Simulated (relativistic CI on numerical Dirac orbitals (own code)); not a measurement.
## Forbidden lines of Pa LX

Computed by Dirac-Coulomb-Breit CI, orbitals from a KLI potential per configuration, model QED, unscaled Slater integrals (own radial code, finite nucleus).

Configuration list (outside the closed core [Ar] 3d10): 4s2 4p2, 4s 4p3, 4s2 4p 4d, 4p4, 4s2 4d2, 4s2 4p 4f, 4s 4p2 4d, 4s2 4f2, 4s 4p2 4f, 4p2 4d2, 4s2 4d 4f, 4p3 4d, 4s 4p 4d2, 4p2 4f2, 4p3 4f, 4s 4p 4d 4f. Levels of other configurations are missing.

```tsv
λ vac (nm)	Lower	Upper	Type	A (s⁻¹)	gf	Branching (%)
3.9981	4s2 4p2 3P_1 [2]	4s2 4p2 1S_0 [11]	M1	2.50e+08	5.98e-05	42.3
4.0743	4s2 4p2 1D_2 [3]	4s2 4p2 1S_0 [11]	E2	3.75e+07	9.32e-06	6.3
4.1673	4s2 4p2 3P_1 [2]	4s2 4p2 3P_2 [10]	M1	1.14e+08	1.48e-04	20.8
4.2313	4s2 4p2 3P_0 [1]	4s2 4p2 1D_2 [3]	E2	1.22e+07	1.64e-05	100.0
4.2501	4s2 4p2 1D_2 [3]	4s2 4p2 3P_2 [10]	E2	2.20e+07	2.98e-05	4.0
4.2501	4s2 4p2 1D_2 [3]	4s2 4p2 3P_2 [10]	M1	1.12e+08	1.51e-04	20.5
4.3167	4s2 4p2 3P_0 [1]	4s2 4p2 3P_1 [2]	M1	1.43e+08	1.20e-04	100.0
4.4039	4s2 4p 4d 3P°_2 [8]	4s2 4p 4d 3F°_4 [30]	E2	8.07e+06	2.11e-05	3.2
4.4237	4s2 4p 4d 3F°_3 [9]	4s2 4p 4d 3F°_4 [30]	M1	1.10e+08	2.92e-04	43.6
```

Terms are leading LS components. Brackets give the number of a level in order of energy, since labels repeat. The list gives strong lines, with weight on those to low levels, among the lowest 200 of 878 levels, so that lines to higher ones, which can be the strongest, are missing. Levels whose partners in the same complex of configurations lie outside the list can be far off, and so can their lines. Rates are taken at the computed energies, electric ones in the length gauge.

At this charge energies of transitions that change n are usually good to better than 1 %, and those within a shell (Δn = 0) to a few per cent.

LS names give the leading component of a level, which can be under half, so a name can repeat, a term be missing and a line seem to break the LS rules.

Timing: the run behind this took 1.8 s on one thread (processor not recorded).
